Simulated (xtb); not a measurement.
Input for xtb:
```
$ xtb mol.xyz --gfn 2 --chrg 1 --hess --json

# file mol.xyz
17

C      2.10172816    -0.11636794    -0.20052180
N      0.67703693    -0.22106954    -0.04178917
C      0.04846976    -1.50407913     0.23210954
C     -1.39605597    -1.14122179     0.60153738
C     -1.57991888     0.27308340     0.02868903
C     -0.17952538     0.74158953    -0.16036381
O      0.19972982     1.95611527    -0.43710599
H      2.37327296     0.90753882    -0.44696117
H      2.59809946    -0.41116041     0.72464145
H      2.43317282    -0.78313244    -0.99716064
H      0.10500567    -2.12856192    -0.66458920
H      0.57798866    -2.01495197     1.03726742
H     -2.11083865    -1.84917096     0.19176869
H     -1.51951423    -1.12731204     1.68350389
H     -2.15257153     0.92786943     0.68658742
H     -2.08783645     0.25790686    -0.94100290
H     -0.52206201     2.60151492    -0.49338490
```

Problem. What does this run give for the harmonic frequencies (imaginary ones negative), HOMO-LUMO gap, total energy, partial charges in atom order, zero-point energy?

Solution. 
| Item | Value |
|---|---|
| harmonic frequencies (imaginary ones negative) | 109, 110, 166, 283, 290, 420, 502, 535, 614, 617, 775, 857, 890, 982, 997, 1034, 1065, 1083, 1092, 1125, 1152, 1175, 1204, 1243, 1257, 1288, 1312, 1399, 1410, 1425, 1430, 1442, 1457, 1480, 1685, 2953, 2959, 3004, 3006, 3011, 3023, 3027, 3058, 3061, 3435 cm⁻¹ |
| HOMO-LUMO gap | 4.22 eV |
| total energy | -22.4048 Eh |
| partial charges in atom order | C1 -0.09, N2 0.04, C3 -0.03, C4 -0.08, C5 -0.10, C6 0.24, O7 -0.29, H8 0.11, H9 0.11, H10 0.11, H11 0.10, H12 0.10, H13 0.10, H14 0.09, H15 0.11, H16 0.11, H17 0.37 |
| zero-point energy | 92.1 kcal/mol |
